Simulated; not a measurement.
A set of 12 reactions (ligand exchange), with CCSD(T)/CBS values in kJ/mol:

| reaction | ΔE |
| --- | --- |
| `F[SiH](Cl)C(F)(F)F` + NH₃ → `N[SiH](F)Cl` + `FC(F)F` | -114.3 |
| `[NH2][AlH][CH2][SiH3]` + H₂Te → `[SiH3][CH2][AlH][TeH]` + NH₃ | -33.4 |
| `BC(=O)N=C` + `C=C([SiH3])S` → `BSC(=C)[SiH3]` + `C=NC=O` | -111.1 |
| `O[SiH]([SiH3])[GeH3]` + CH₃OH → `CO[SiH](O)[SiH3]` + GeH₄ | -95.0 |
| `[OH][GeH2][SiH2][SiH3]` + `CSS` → `CSS[SiH2][SiH3]` + `[OH][GeH3]` | -41.4 |
| `C[SiH2]N[SiH](O)O` + `O[SiH](S)Cl` → `O[SiH](O)S[SiH](O)Cl` + `C[SiH2]N` | 6.9 |
| `BC(=O)N=C` + `CCN[SiH2]Cl` → `BN(CC)[SiH2]Cl` + `C=NC=O` | -140.6 |
| `O[SiH]([SiH3])[SeH]` + PH₃ → `O[SiH]([SiH3])P` + H₂Se | 49.5 |
| `O=CC(O)[SiH2]O` + `CO[SiH2]S` → `CO[SiH2]S[SiH2]O` + `O=CCO` | -89.7 |
| `CC(S)N[SiH3]` + `OC[SiH2]Cl` → `[SiH3]OC[SiH2]Cl` + `CC(N)S` | -32.5 |
| `[SiH3][SiH2][SiH2][SiH2][GeH3]` + `[OH][SnH3]` → `[SiH3][O][SnH3]` + `[SiH3][SiH2][SiH2][GeH3]` | -95.3 |
| `CC(C)B(O)O` + `OB(O)O` → `OB(O)OB(O)O` + `CCC` | -116.3 |

Calculated with an electronic-structure code (gas phase, PBE0-D4/def2-TZVP geometries, no zero-point term in ΔE). CBS: MP2 limit from def2 TZ/QZ plus the TZ coupled-cluster correction, frozen cores. This one scheme is used for every species. DFT in def2-TZVPP. B3LYP here is the variant with VWN-RPA as its local correlation; programs differ in this. Elements past krypton have def2 core potentials. For Ge, Se, Sn, Te outer-core shells are correlated without core-valence functions, which leaves a few kJ/mol of doubt a bond. Scalar relativity is left out up to krypton. One conformer a species, not always the lowest. Close contacts that the SMILES don't draw, and that count in the energies: O···B 1.66 Å in `BC(=O)N=C`.

Task: Give the mean, mean absolute and largest difference (level minus CCSD(T)/CBS, kJ/mol) for: PBE-D4, ωB97X-V, ωB97M-V, PBE, r2SCAN, B3LYP, HF/def2-TZVPP, MP2/def2-TZVPP, SCS-MP2/def2-TZVPP, MP2/def2-QZVPP, SCS-MP2/def2-QZVPP, HF/CBS(def2), MP2/CBS(def2), CCSD/CBS(def2). (Best estimate.)

Result: The calculation gave: 
| level | mean | mean absolute | largest |
| --- | --- | --- | --- |
| PBE-D4 | 10.4 | 13.4 | 32.5 |
| ωB97X-V | 2.4 | 3.6 | 9.1 |
| ωB97M-V | 2.1 | 3.5 | 10.5 |
| PBE | 11.3 | 13.4 | 36.3 |
| r2SCAN | 5.3 | 7.0 | 25.3 |
| B3LYP | 3.6 | 7.5 | 14.5 |
| HF/def2-TZVPP | -10.7 | 15.9 | -35.2 |
| MP2/def2-TZVPP | -2.2 | 3.1 | -7.5 |
| SCS-MP2/def2-TZVPP | -3.0 | 5.2 | -13.4 |
| MP2/def2-QZVPP | -2.6 | 3.6 | -8.1 |
| SCS-MP2/def2-QZVPP | -3.5 | 4.7 | -13.7 |
| HF/CBS(def2) | -11.1 | 16.8 | -38.3 |
| MP2/CBS(def2) | -2.6 | 4.0 | -9.0 |
| CCSD/CBS(def2) | -1.0 | 2.5 | -4.9 |

The largest T1 diagnostic in the set is 0.018, for `BC(=O)N=C` (customary mark 0.02).

CCSD(T)/CBS is a level of theory with its own doubt, and the functionals carry their triple-zeta basis error, so these figures describe this set and don't rank the functionals.

Wall-clock times of runs on species here (3 to 17 atoms): PBE-D4/def2-TZVPP single point (45 runs), 0.3 to 14 s each on 2 to 8 threads, plus one NVIDIA H100 GPU for 6 of the runs; wB97X-V/def2-TZVPP single point (45 runs), 0.75 to 16 s each on 2 to 8 threads, plus one NVIDIA H100 GPU for 6 of the runs; MP2/def2-QZVPP single point (34 runs), 3.5 to 42 s each on 2 to 8 threads, plus one NVIDIA H100 GPU for 6 of the runs; PBE0-D4/def2-TZVP vibrational analysis (29 runs), 1.5 s to 4.1 min each on 2 to 8 threads, plus one NVIDIA H100 GPU for one of the runs. They ran on various AMD EPYC, Arm Neoverse and Intel Xeon processors (where recorded). Some hosts and some GPUs were shared, so the times are rough. The program was a development build.
